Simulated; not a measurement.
A set of 12 reactions (redistribution), with CCSD(T)/CBS values in kJ/mol:

```json
{"reaction": "`C[B]([SiH3])[SnH3]` + `CB(C)Cl` → `C[B](C)[SnH3]` + `CB([SiH3])Cl`", "ΔE": "8.3"}
{"reaction": "`[OH][SnH]([Cl])[Br]` + `COB(O)F` → `C[O][SnH]([OH])[Cl]` + `OB(F)Br`", "ΔE": "135.2"}
{"reaction": "`CO[SiH](N)Cl` + `[SiH3][BH][AlH][SiH3]` → `CO[Si](N)([SiH3])Cl` + `[BH2][AlH][SiH3]`", "ΔE": "-1.9"}
{"reaction": "`CC[N](C)[GaH][Cl]` + `[Cl][InH2]` → `[Cl][GaH2]` + `CC[N](C)[InH][Cl]`", "ΔE": "34.6"}
{"reaction": "`CC[SiH](N)[SiH3]` + `B[O][GeH3]` → `BO[SiH](N)[SiH3]` + `C[CH2][GeH3]`", "ΔE": "-69.8"}
{"reaction": "`OC[BH][AlH][SH]` + `OC([SiH3])Cl` → `[SiH3][CH](Cl)[AlH][SH]` + `OBCO`", "ΔE": "-275.5"}
{"reaction": "`C[SiH2][SiH2]F` + `B[SiH](C)S` → `B[SiH](S)[SiH2]C` + `C[SiH2]F`", "ΔE": "-23.5"}
{"reaction": "`[OH][Hf]([SH])([SH])[SH]` + `[F][GeH]1[CH2][O]1` → `[F][Hf]([SH])([SH])[SH]` + `[OH][GeH]1[CH2][O]1`", "ΔE": "-11.0"}
{"reaction": "`C[SiH2]N[SiH2]F` + `C[O][Al]([OH])[F]` → `CO[SiH2]N[SiH2]F` + `[CH3][Al]([OH])[F]`", "ΔE": "16.7"}
{"reaction": "`[AlH2][NH][Si]1(Cl)CO1` + `BO[SiH3]` → `[SiH3]O[Si]1(Cl)CO1` + `B[NH][AlH2]`", "ΔE": "-31.4"}
{"reaction": "`[NH2][Ga]([Cl])[Br]` + `BCBr` → `[NH2][Ga]([Br])[Br]` + `BCCl`", "ΔE": "18.4"}
{"reaction": "`C[SiH2]N[SiH2]F` + `C[SiH](F)C#N` → `F[SiH2]N[SiH3]` + `C[Si](C)(F)C#N`", "ΔE": "-9.2"}
```

Gas-phase electronic energies from the program, PBE0-D4/def2-TZVP geometries. CBS: MP2 limit from def2 TZ/QZ plus the TZ coupled-cluster correction, frozen cores. This one scheme is used for every species. Functionals use def2-TZVPP. B3LYP here is the variant with VWN-RPA as its local correlation; programs differ in this. def2 core potentials past Kr. For Br, Ga, Ge, Hf, In, Sn outer-core shells are correlated without core-valence functions, which leaves a few kJ/mol of doubt a bond. Scalar relativity is left out up to krypton. One conformer a species, not always the lowest. Close contacts that the SMILES don't draw, and that count in the energies: B···O 1.69 Å in `OC[BH][AlH][SH]`; Al···Cl 2.52 Å in `[SiH3][CH](Cl)[AlH][SH]`; Br···B 2.32 Å in `BCBr`.

Question: Give the mean, mean absolute and largest difference (level minus CCSD(T)/CBS, kJ/mol) for: r2SCAN-D4, B3LYP-D4, ωB97X-V, ωB97M-V, PBE, r2SCAN, PBE0, HF/def2-TZVPP, MP2/def2-TZVPP, SCS-MP2/def2-TZVPP, CCSD/def2-TZVPP, CCSD(T)/def2-TZVPP, HF/CBS(def2), MP2/CBS(def2). (Estimate.)

Answer: the program gave:
| level | mean | mean absolute | largest |
| --- | --- | --- | --- |
| r2SCAN-D4 | 1.1 | 2.7 | 7.7 |
| B3LYP-D4 | 0.3 | 2.8 | -5.9 |
| ωB97X-V | 1.1 | 3.0 | 9.5 |
| ωB97M-V | 0.8 | 2.1 | 4.7 |
| PBE | 2.6 | 5.2 | 29.4 |
| r2SCAN | 1.3 | 2.8 | 8.3 |
| PBE0 | 2.4 | 3.5 | 15.6 |
| HF/def2-TZVPP | 0.2 | 9.4 | 26.9 |
| MP2/def2-TZVPP | 0.5 | 2.2 | 5.2 |
| SCS-MP2/def2-TZVPP | 0.9 | 1.6 | 5.2 |
| CCSD/def2-TZVPP | 1.3 | 2.1 | 6.6 |
| CCSD(T)/def2-TZVPP | 1.4 | 2.0 | 5.2 |
| HF/CBS(def2) | 0.0 | 9.6 | -28.7 |
| MP2/CBS(def2) | -0.9 | 1.9 | -7.8 |

The largest T1 diagnostic in the set is 0.016, for `[F][Hf]([SH])([SH])[SH]` (customary mark 0.02).

CCSD(T)/CBS is a level of theory with its own doubt, and the functionals carry their triple-zeta basis error, so these figures describe this set and don't rank the functionals.

Wall-clock times of runs on species here (4 to 16 atoms): PBE0-D4/def2-TZVPP single point (47 runs), 0.6 to 12 s each on 2 to 4 threads, plus one NVIDIA H100 GPU for 5 of the runs; r2SCAN-D4/def2-TZVPP single point (47 runs), 1.2 to 15 s each on 2 to 4 threads, plus one NVIDIA H100 GPU for 5 of the runs; B97M-V/def2-TZVPP single point (34 runs), 1.6 to 23 s each on 2 to 4 threads, plus one NVIDIA H100 GPU for one of the runs; wB97M-V/def2-TZVPP single point (47 runs), 2.2 to 31 s each on 2 to 4 threads, plus one NVIDIA H100 GPU for 5 of the runs; PBE0-D4/def2-TZVP relaxation (47 runs), 2.7 s to 4.3 min each on 2 to 4 threads, plus one NVIDIA H100 GPU for 7 of the runs; PBE0-D4/def2-TZVP vibrational analysis (34 runs), 5.5 s to 7.9 min each on 2 to 4 threads, plus one NVIDIA H100 GPU for 2 of the runs. They ran on various AMD EPYC, Arm Neoverse and Intel Xeon processors (where recorded). Some hosts and some GPUs were shared, so the times are rough. The program was a development build.
